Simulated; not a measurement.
Reactions of `B[CH]([GaH2])[SiH2]F`.

Calculated with an electronic-structure code (gas phase, PBE0-D4/def2-TZVP geometries, no zero-point term in ΔE). CCSD(T)/CBS adds triple-zeta CCSD(T) − MP2 to the extrapolated MP2 energy (def2 sets, frozen cores). This one scheme is used for every species. DFT in def2-TZVPP. For Ga, Se outer-core shells are correlated without core-valence functions, which leaves a few kJ/mol of doubt a bond. Scalar relativity is left out up to krypton. One conformer a species, not always the lowest.

| reaction | CCSD(T)/CBS(def2) (kJ/mol) |
| --- | --- |
| `B[CH]([GaH2])[SiH2]F` + `N=CF` → `F/C=N/[SiH2]F` + `B[CH2][GaH2]` | ? |
| `B[CH]([GaH2])[SiH2]F` → `B[CH2][GaH2]` + `F[SiH]` | 234 |
| `B[CH]([GaH2])[SiH2]F` + `Cl[SiH2]Cl` → `F[SiH2][SiH](Cl)Cl` + `B[CH2][GaH2]` | 43 |
| `B[CH]([GaH2])[SiH2]F` + H₂ → `BC[SiH2]F` + `[GaH3]` | 23 |
| `B[CH]([GaH2])[SiH2]F` + `O[SiH2]S` → `O[SiH2]S[SiH2]F` + `B[CH2][GaH2]` | -40 |
| `B[CH]([GaH2])[SiH2]F` + `C[SiH2]O` → `C[SiH](O)[GaH2]` + `BC[SiH2]F` | 37 |
| `B[CH]([GaH2])[SiH2]F` + H–F → `BC(F)[SiH2]F` + `[GaH3]` | 169 |
| `B[CH]([GaH2])[SiH2]F` + H₂ → `B[CH2][GaH2]` + `F[SiH3]` | ? |
| `B[CH]([GaH2])[SiH2]F` + `[CH3][AlH][O][SiH3]` → `[CH3][AlH][O][SiH2][GaH2]` + `BC[SiH2]F` | 33 |
| `B[CH]([GaH2])[SiH2]F` + H₂Se → `[GaH2][SeH]` + `BC[SiH2]F` | ? |

Task: Fill in the missing values. (Best estimate.)

Result: the program gave: `B[CH]([GaH2])[SiH2]F` + `N=CF` → `F/C=N/[SiH2]F` + `B[CH2][GaH2]`: -35.0 kJ/mol; `B[CH]([GaH2])[SiH2]F` + H₂ → `B[CH2][GaH2]` + `F[SiH3]`: +12.9 kJ/mol; `B[CH]([GaH2])[SiH2]F` + H₂Se → `[GaH2][SeH]` + `BC[SiH2]F`: -82.2 kJ/mol.

Largest T1 diagnostic: 0.015, for `F[SiH]`.

Wall times of runs on species here (2 to 13 atoms): PBE0-D4/def2-TZVPP single point (21 runs), 0.05 to 6.5 s each on 2 to 4 threads, plus one NVIDIA H100 GPU for one of the runs; PBE0-D4/def2-TZVP vibrational analysis (20 runs), 0.15 s to 4.6 min each on 2 to 4 threads, plus one NVIDIA H100 GPU for one of the runs. They ran on various AMD EPYC, Arm Neoverse and Intel Xeon processors (where recorded). Some hosts and some GPUs were shared, and the program was a development build.
